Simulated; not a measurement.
Reactions of AlH5OSeSi (`[OH][AlH][SiH2][SeH]`).

Calculated with an electronic-structure code (gas phase, PBE0-D4/def2-TZVP geometries, no zero-point term in ΔE). CBS: MP2 limit from def2 TZ/QZ plus the TZ coupled-cluster correction, frozen cores. This one scheme is used for every species. Functionals use def2-TZVPP. def2 core potentials past Kr. For Ga, Ge, Se, Te outer-core shells are correlated without core-valence functions, which leaves a few kJ/mol of doubt a bond. Scalar relativity is left out up to krypton. Each species was taken in one conformer, which may not be the lowest.

```
                                                                                    reaction  ωB97M-V (kJ/mol)
                     `[OH][AlH][SiH2][SeH]` + `[SiH3]P` → `P[SiH2][SeH]` + `[OH][AlH][SiH3]`                 1
                           `[OH][AlH][SiH2][SeH]` + H₂Te → `[SeH][SiH2][TeH]` + `[OH][AlH2]`               -53
                             `[OH][AlH][SiH2][SeH]` + NH₃ → `[NH2][AlH][OH]` + `[SiH3][SeH]`               -89
                 `[OH][AlH][SiH2][SeH]` + `[CH3][GaH2]` → `C[SiH2][AlH][OH]` + `[GaH2][SeH]`               -58
`[OH][AlH][SiH2][SeH]` + `C[O][GeH]([OH])[Cl]` → `C[O][GeH]([Cl])[SeH]` + `[OH][AlH][SiH2]O`               -25
```

(1) Give the CCSD(T)/CBS values in the same order. (Estimate.)

Largest T1 diagnostic: 0.014, for `[OH][AlH][SiH3]`.

Results:

(1) Computed: 0, -54, -84, -56, -24 kJ/mol.

Wall times of runs on species here (3 to 11 atoms): PBE0-D4/def2-TZVPP single point (16 runs), 0.25 to 8.5 s each; PBE0-D4/def2-TZVP vibrational analysis (15 runs), 1.5 s to 3.1 min each. They ran on 2 to 4 threads of various AMD EPYC, Arm Neoverse and Intel Xeon processors (where recorded). Some hosts were shared with other jobs. The program was a development build.
